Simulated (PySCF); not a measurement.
Intended: C4H5Si (SMILES C1=C[SiH]C=C1), doublet, geometry from GFN2-xTB, PySCF with PBE0/3-21G.

Here is a job for PySCF.
```python
from pyscf import gto, scf, dft

mol = gto.Mole()
mol.atom = '''
C    -1.13420015   -2.49840300   -0.02118041
C     1.38895811   -2.04615871   -0.40242990
Si    1.85608533    1.37920395   -0.19265212
C    -1.50376024    1.96085252    0.41434575
C    -2.69002289   -0.34326779    0.41811510
H    -1.93904898   -4.37281735   -0.04472640
H     2.73247014   -3.53208285   -0.75030620
H     4.04459609    3.00542370   -0.41980827
H    -2.49476471    3.70871498    0.72563359
H    -4.69429629   -0.55623185    0.73323352
'''
mol.basis = '3-21g'
mol.charge = 0
mol.spin = 1
mol.verbose = 4
mol.build()

mf = dft.UKS(mol)
mf.xc = 'pbe0'
mf.kernel()
```

What the program printed (banner, timings and long lists left out):

```
cycle= 8 E= -440.68684278261  delta_E= -0.00895  |g|= 0.0338  |ddm|= 0.136
cycle= 9 E= -440.687815307494  delta_E= -0.000973  |g|= 0.022  |ddm|= 0.0469
cycle= 10 E= -440.688569141242  delta_E= -0.000754  |g|= 0.0127  |ddm|= 0.043
cycle= 11 E= -440.6891459028  delta_E= -0.000577  |g|= 0.0105  |ddm|= 0.0446
cycle= 12 E= -440.689863003027  delta_E= -0.000717  |g|= 0.00743  |ddm|= 0.0569
cycle= 13 E= -440.690405774264  delta_E= -0.000543  |g|= 0.00743  |ddm|= 0.0446
cycle= 14 E= -440.690688192664  delta_E= -0.000282  |g|= 0.0074  |ddm|= 0.0256
cycle= 15 E= -440.690593150278  delta_E= 9.5e-05  |g|= 0.00734  |ddm|= 0.0124
cycle= 16 E= -440.690387239249  delta_E= 0.000206  |g|= 0.00889  |ddm|= 0.0275
cycle= 17 E= -440.690130233055  delta_E= 0.000257  |g|= 0.0108  |ddm|= 0.0287
cycle= 18 E= -440.688501860825  delta_E= 0.00163  |g|= 0.00937  |ddm|= 0.177
cycle= 19 E= -440.687985015702  delta_E= 0.000517  |g|= 0.00645  |ddm|= 0.0956
cycle= 20 E= -440.688250185142  delta_E= -0.000265  |g|= 0.00566  |ddm|= 0.0331
cycle= 21 E= -440.688385861447  delta_E= -0.000136  |g|= 0.00567  |ddm|= 0.0203
cycle= 22 E= -440.688418717351  delta_E= -3.29e-05  |g|= 0.00551  |ddm|= 0.00372
cycle= 23 E= -440.688338391947  delta_E= 8.03e-05  |g|= 0.00521  |ddm|= 0.00961
cycle= 24 E= -440.688095517448  delta_E= 0.000243  |g|= 0.00678  |ddm|= 0.0327
cycle= 25 E= -440.687926254957  delta_E= 0.000169  |g|= 0.00413  |ddm|= 0.051
cycle= 26 E= -440.687926915726  delta_E= -6.61e-07  |g|= 0.00446  |ddm|= 0.017
cycle= 27 E= -440.688138337935  delta_E= -0.000211  |g|= 0.00707  |ddm|= 0.0416
cycle= 28 E= -440.688246619447  delta_E= -0.000108  |g|= 0.00351  |ddm|= 0.0283
cycle= 29 E= -440.688243472729  delta_E= 3.15e-06  |g|= 0.00368  |ddm|= 0.0093
cycle= 30 E= -440.688447224082  delta_E= -0.000204  |g|= 0.00343  |ddm|= 0.0413
cycle= 31 E= -440.688432494313  delta_E= 1.47e-05  |g|= 0.00327  |ddm|= 0.00996
cycle= 32 E= -440.688431700606  delta_E= 7.94e-07  |g|= 0.00327  |ddm|= 0.000951
cycle= 33 E= -440.688421328378  delta_E= 1.04e-05  |g|= 0.00332  |ddm|= 0.00716
cycle= 34 E= -440.688319645095  delta_E= 0.000102  |g|= 0.00328  |ddm|= 0.0246
cycle= 35 E= -440.688357145655  delta_E= -3.75e-05  |g|= 0.00306  |ddm|= 0.00885
cycle= 36 E= -440.688394680055  delta_E= -3.75e-05  |g|= 0.00356  |ddm|= 0.00872
cycle= 37 E= -440.688428742679  delta_E= -3.41e-05  |g|= 0.0031  |ddm|= 0.00898
cycle= 38 E= -440.68846162726  delta_E= -3.29e-05  |g|= 0.00316  |ddm|= 0.00949
cycle= 39 E= -440.688431381481  delta_E= 3.02e-05  |g|= 0.0031  |ddm|= 0.00962
cycle= 40 E= -440.688413681539  delta_E= 1.77e-05  |g|= 0.00305  |ddm|= 0.0041
cycle= 41 E= -440.688442508918  delta_E= -2.88e-05  |g|= 0.00307  |ddm|= 0.00985
cycle= 42 E= -440.688467622274  delta_E= -2.51e-05  |g|= 0.00316  |ddm|= 0.00631
cycle= 43 E= -440.68847373571  delta_E= -6.11e-06  |g|= 0.00316  |ddm|= 0.00208
cycle= 44 E= -440.688480767019  delta_E= -7.03e-06  |g|= 0.00321  |ddm|= 0.00237
cycle= 45 E= -440.688062873531  delta_E= 0.000418  |g|= 0.00562  |ddm|= 0.12
cycle= 46 E= -440.68814401839  delta_E= -8.11e-05  |g|= 0.0056  |ddm|= 0.029
cycle= 47 E= -440.688006864519  delta_E= 0.000137  |g|= 0.00179  |ddm|= 0.0974
cycle= 48 E= -440.688028225728  delta_E= -2.14e-05  |g|= 0.00216  |ddm|= 0.0139
cycle= 49 E= -440.688036694401  delta_E= -8.47e-06  |g|= 0.00189  |ddm|= 0.00563
cycle= 50 E= -440.688049327745  delta_E= -1.26e-05  |g|= 0.00192  |ddm|= 0.00889
SCF not converged.
SCF energy = -440.688049327745 after 50 cycles  <S^2> = 0.9995795  2S+1 = 2.2356918
```

Q: What went wrong, and how is it mended?

A: Coordinates in bohr were typed where the program reads ångström. The run doesn't converge: `SCF not converged.`. Mend: convert the coordinates to ångström or declare the unit.
```diff
 mol.atom = '''
-C    -1.13420015   -2.49840300   -0.02118041
-C     1.38895811   -2.04615871   -0.40242990
-Si    1.85608533    1.37920395   -0.19265212
-C    -1.50376024    1.96085252    0.41434575
-C    -2.69002289   -0.34326779    0.41811510
-H    -1.93904898   -4.37281735   -0.04472640
-H     2.73247014   -3.53208285   -0.75030620
-H     4.04459609    3.00542370   -0.41980827
-H    -2.49476471    3.70871498    0.72563359
-H    -4.69429629   -0.55623185    0.73323352
+    C    -0.600193   -1.322098   -0.011208
+    C     0.735005   -1.082781   -0.212957
+    Si    0.982198    0.729843   -0.101947
+    C    -0.795756    1.037638    0.219262
+    C    -1.423499   -0.181649    0.221257
+    H    -1.026101   -2.313995   -0.023668
+    H     1.445961   -1.869098   -0.397045
+    H     2.140308    1.590402   -0.222153
+    H    -1.320173    1.962567    0.383989
+    H    -2.484115   -0.294345    0.388010
 '''
```
The mended run converges to -442.14462 Eh.
